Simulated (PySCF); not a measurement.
## C2H10GeO2Si

C2H10GeO2Si is a small molecule, neutral, singlet. The structure, one conformer, was relaxed in the gas phase by PBE0-D3(BJ)/def2-SVP. No frequency run checks that it is a minimum.

SMILES: [CH3][Ge]([CH3])([OH])[O][SiH3]

```xyz
16

Ge   -0.068   -0.431    0.481
C     1.327   -0.744    1.782
C    -0.078   -1.545   -1.097
O     0.106    1.286    0.018
Si   -0.447    2.211   -1.238
O    -1.690   -0.622    1.186
H     2.314   -0.675    1.302
H     1.218   -1.742    2.231
H     1.274    0.013    2.577
H     0.872   -1.459   -1.643
H    -0.900   -1.236   -1.759
H    -0.235   -2.597   -0.818
H    -1.937    2.137   -1.364
H     0.146    1.764   -2.540
H    -0.051    3.628   -0.995
H    -1.862    0.000    1.900
```
(Å; atoms numbered from 1)

Shieldings: GIAO PBE0/pcSseg-1. Shifts are against computed references at the same level: C TMS (σ 184.4 ppm), H TMS (σ 31.27 ppm), Si TMS (σ 352.0 ppm). Core levels by delta-SCF with SCAN, pcX-2 on the ionised atom and pcseg-1 elsewhere, spin-free X2C (2p3/2 is the spin-free 2p value less a third of a first-order spin-orbit splitting); from the vacuum level, for chosen atoms.

Question: Give the shieldings and core levels atom by atom.

Answer: 
| atoms | bonded to | σ (ppm) | δ (ppm) | core level (eV) |
| --- | --- | --- | --- | --- |
| Ge1 | 2 C + 2 O | 1217.9 | - | - |
| C2 | 1 Ge + 3 H | 182.8 | 1.6 | 1s 290.44 |
| C3 | 1 Ge + 3 H | 185.6 | -1.2 | 1s 290.44 |
| O4 | 1 Ge + 1 Si | 289.6 | - | 1s 537.05 |
| Si5 | 1 O + 3 H | 392.5 | -40.5 | 2p3/2 107.08 |
| O6 | 1 Ge + 1 H | 280.2 | - | 1s 537.74 |
| H7 H8 H9 | 1 C | 30.87 | 0.40 | - |
| H10 H11 H12 | 1 C | 30.79 | 0.48 | - |
| H13 H14 H15 | 1 Si | 26.26 | 5.00 | - |
| H16 | 1 O | 30.55 | 0.72 | - |

Values are those of this one static structure, with the three H of a rotating XH3 group averaged; atoms that internal rotation interchanges would show their mean in an NMR spectrum.

Question: Which of O4, O6 holds its core electrons tightest, and by how much against the loosest?

Answer: O6 (bonded to 1 Ge + 1 H), by 0.70 eV over O4 (bonded to 1 Ge + 1 Si).

Question: By CAM-B3LYP/def2-SVPD (TDDFT singlets, Tamm-Dancoff triplets, ionisation by delta-SCF), where does absorption start, and what does vertical ionisation take?

Answer: The lowest singlet lies at 7.29 eV (f 0.025), the strongest of the first 6 at 7.39 eV (f 0.063), the lowest triplet at 6.93 eV; vertical ionisation takes 10.39 eV.

Shieldings and excitations lack spin-orbit coupling, which matters at and next to atoms heavier than Zn.

Cost: 3 timed runs behind this (inputs of 16 atoms) needed 37 s to 6.3 min of wall time each, on one thread of Intel Xeon Platinum 8259CL. Of these: PBE0/pcSseg-1 NMR shielding, 37 s; TDDFT CAM-B3LYP/def2-SVPD, 6.3 min. This isn't a like-for-like benchmark. The hosts were shared, so the times are rough.
